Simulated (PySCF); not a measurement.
Highest occupied level (eV) of eight compounds of closed-shell metals: PBE beside M06-2X, computed with PySCF for isolated molecules in the bases named; differences from unrounded values. The eight are the first of their class met in an unordered collection, after screening for sound electronic states; none was chosen by its value. Each molecule has one DFT geometry for both levels.

| molecule | basis | M06-2X | PBE | difference |
|---|---|---|---|---|
| Ga(AsH2)(F)2 (AsF2GaH2), SMILES [F][Ga]([F])[AsH2] | def2-TZVP | -9.56 | -7.41 | 2.15 |
| Al(F)2(Me)(SH2) (CH₅AlF₂S), SMILES S.[CH3][Al]([F])[F] (of its parts, which are bonded in the computed structure), neutral, multiplicity 1 | def2-TZVP | -9.61 | -7.01 | 2.60 |
| Al(H)(Cl)2(MeCN) (C2H4AlCl2N), SMILES CC#N.[Cl][AlH][Cl] (of its parts, which are bonded in the computed structure), neutral, multiplicity 1 | def2-TZVP | -9.19 | -6.61 | 2.58 |
| Al(Me)(OH)(SeH) (CH5AlOSe), SMILES [SeH][Al]([CH3])[OH] | def2-TZVP | -8.30 | -6.05 | 2.25 |
| AlClFH3OSi, SMILES [F][Al]([Cl])[O][SiH3] | def2-TZVP | -10.48 | -7.63 | 2.86 |
| CH₃AlClFS, SMILES C[S][Al]([F])[Cl] | def2-TZVP | -8.78 | -6.41 | 2.37 |
| C2H8BeSi, SMILES [Be]([SiH3])[CH2]C | def2-TZVP | -8.51 | -6.24 | 2.26 |
| Al(SiH3)3 (AlH9Si3), SMILES [SiH3][Al]([SiH3])[SiH3] | def2-TZVP | -8.20 | -6.33 | 1.87 |

PBE lies below M06-2X in 0 and above it in 8 of the eight; the mean signed difference is 2.37 and the largest 2.86 eV.
